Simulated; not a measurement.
Question: Cm+, 95 electrons, occupied as [Rn] 5f7 7s2 (the NIST ground configuration). Method: Dirac Kohn-Sham, HCTH/407, spin-unpolarised, spherical densities, finite nucleus; open shells fill j = l - 1/2 first; Fermi nuclear charge, rms radius 5.8153 fm; computed with a radial shooting solver on a logarithmic mesh with Libxc functionals. Some entries of the table are withheld. Estimate them.

| orbital | occ. | eigenvalue (hartree) | <r^2> (bohr^2) | <r> (bohr) |
|---|---|---|---|---|
| 1s1/2 | 2 | -4716.376 | 0.0002321 | 0.01281 |
| 2s1/2 | 2 | -896.3347 | 0.003391 | 0.05291 |
| 2p1/2 | 2 | -866.9512 | 0.002309 | 0.04254 |
| 2p3/2 | 4 | -692.8381 | 0.003468 | 0.05333 |
| 3s1/2 | 2 | -229.7956 | 0.02196 | 0.1380 |
| 3p1/2 | 2 | -216.1122 | 0.01960 | 0.1292 |
| 3p3/2 | 4 | -175.5269 | 0.02566 | 0.1485 |
| 3d3/2 | 4 | -153.7138 | 0.01914 | 0.1277 |
| 3d5/2 | 6 | -145.6684 | 0.02074 | 0.1333 |
| 4s1/2 | 2 | -60.33707 | 0.1008 | 0.2986 |
| 4p1/2 | 2 | -54.03123 | 0.09985 | 0.2959 |
| 4p3/2 | 4 | -43.20453 | 0.1263 | 0.3335 |
| 4d3/2 | 4 | -33.13708 | 0.1242 | 0.3283 |
| 4d5/2 | 6 | -31.17112 | 0.1324 | 0.3393 |
| 4f5/2 | 6 | -17.89277 | 0.1227 | (1) |
| 4f7/2 | 8 | -17.36085 | 0.1266 | (2) |
| 5s1/2 | 2 | -13.97259 | 0.4211 | 0.6136 |
| 5p1/2 | 2 | -11.42958 | 0.4521 | 0.6344 |
| 5p3/2 | 4 | -8.72732 | 0.5724 | 0.7141 |
| 5d3/2 | 4 | -4.98016 | 0.7055 | 0.7882 |
| 5d5/2 | 6 | -4.57566 | 0.7558 | 0.8158 |
| 6s1/2 | 2 | -2.34134 | 2.020 | (3) |
| 6p1/2 | 2 | -1.58407 | 2.505 | (4) |
| 6p3/2 | 4 | -1.14020 | 3.396 | (5) |
| 5f5/2 | 6 | -0.57352 | 1.743 | 1.195 |
| 5f7/2 | 1 | -0.52113 | 1.858 | 1.231 |
| 7s1/2 | 2 | -0.38338 | 13.86 | (6) |
| 6d3/2 | 0 | -0.33739 | 8.209 | 2.647 |
| 6d5/2 | 0 | -0.30918 | 9.237 | 2.807 |
| 7p1/2 | 0 | -0.25054 | (7) | 4.341 |
| 7p3/2 | 0 | -0.20981 | (8) | 4.949 |

Answer: 
(1) 4f5/2 <r> (bohr): 0.3243
(2) 4f7/2 <r> (bohr): 0.3297
(3) 6s1/2 <r> (bohr): 1.345
(4) 6p1/2 <r> (bohr): 1.493
(5) 6p3/2 <r> (bohr): 1.737
(6) 7s1/2 <r> (bohr): 3.514
(7) 7p1/2 <r^2> (bohr^2): 21.14
(8) 7p3/2 <r^2> (bohr^2): 27.25

The calculation behind this took 0.22 s of wall time on one thread (processor not recorded).
